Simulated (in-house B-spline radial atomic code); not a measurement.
Successive ionisation energies of actinium; each step leads to the configuration of the next row (after the last: [Xe] 4f14 5d3). Dirac energy differences include first-order Breit, QED and recoil terms. NIST's values go from ground level to ground level; the uncertainty of those that are theory runs from under 0.1 % in few-electron ions to several per cent in heavy many-electron ones. Computed with a radial B-spline atomic code at the basis-set limit: Dirac-Hartree-Fock, average of the configuration, finite nuclei.

```
  ion           configuration  ionisation energy (eV)  tabulated value (eV)    tabulated kind  computed minus tabulated (eV)  highest orbital  largest mean radius (bohr)
   Ac            [Rn] 6d1 7s2                     4.3              5.380235          measured                           -1.1            6d5/2                      4.6016
  Ac+                [Rn] 7s2                       ?                     ?    semi-empirical                              ?                ?                           ?
 Ac2+                [Rn] 7s1                    16.6                17.436    semi-empirical                           -0.8            7s1/2                      3.8486
 Ac3+  [Xe] 4f14 5d10 6s2 6p6                       ?                     ?    semi-empirical                              ?                ?                           ?
 Ac4+  [Xe] 4f14 5d10 6s2 6p5                       ?                     ?  tabulated theory                              ?                ?                           ?
 Ac5+  [Xe] 4f14 5d10 6s2 6p4                    69.7                    67  tabulated theory                            2.7            6p3/2                      1.8811
 Ac6+  [Xe] 4f14 5d10 6s2 6p3                    81.9                    79  tabulated theory                            2.9            6p3/2                       1.837
 Ac7+  [Xe] 4f14 5d10 6s2 6p2                    94.6                  98.9  tabulated theory                           -4.3            6p3/2                      1.7969
 Ac8+  [Xe] 4f14 5d10 6s2 6p1                   107.7                 113.9  tabulated theory                           -6.2            6p3/2                        1.76
 Ac9+      [Xe] 4f14 5d10 6s2                   144.0                 143.9  tabulated theory                            0.1            6s1/2                      1.4806
Ac10+      [Xe] 4f14 5d10 6s1                   160.1                 161.1  tabulated theory                           -1.0            6s1/2                      1.4567
Ac11+          [Xe] 4f14 5d10                   235.6                   233  tabulated theory                            2.6            5d5/2                     0.93733
Ac12+           [Xe] 4f14 5d9                   259.2                   255  tabulated theory                            4.2            5d5/2                     0.92383
Ac13+           [Xe] 4f14 5d8                   283.4                   279  tabulated theory                            4.4            5d5/2                      0.9114
Ac14+           [Xe] 4f14 5d7                   308.0                   305  tabulated theory                            3.0            5d5/2                     0.89955
Ac15+           [Xe] 4f14 5d6                   333.1                   330  tabulated theory                            3.1            5d5/2                     0.88823
Ac16+           [Xe] 4f14 5d5                   358.7                   355  tabulated theory                            3.7            5d5/2                     0.87738
Ac17+           [Xe] 4f14 5d4                   384.8                   390  tabulated theory                           -5.2            5d5/2                     0.86696
```

(1) Fill in the row of Ac+.

(2) Fill in the row of Ac3+.

(3) Fill in the row of Ac4+.

(4) Where is the largest jump?

Where a p, d or f electron is removed, the computed value is a mean over both j, so it misses the tabulated one by a part of the spin-orbit splitting; averaging over terms and missing correlation add to the gap, relatively most at low charge.

Results:

(1) ionisation energy (eV): 10.5; tabulated value (eV): 11.75; computed minus tabulated (eV): -1.2; highest orbital: 7s1/2; largest mean radius (bohr): 4.1095.

(2) ionisation energy (eV): 46.4; tabulated value (eV): 44.8; computed minus tabulated (eV): 1.6; highest orbital: 6p3/2; largest mean radius (bohr): 1.9867.

(3) ionisation energy (eV): 57.8; tabulated value (eV): 55; computed minus tabulated (eV): 2.8; highest orbital: 6p3/2; largest mean radius (bohr): 1.9301.

(4) From Ac2+ to Ac3+, by a factor of 2.79 (16.598 to 46.351 eV); the highest orbital goes from 7s1/2 to 6p3/2.

Timing: 19 timed runs behind this took 1.1 to 4 s of wall time each (median 1.6 s), on one thread (processor not recorded).
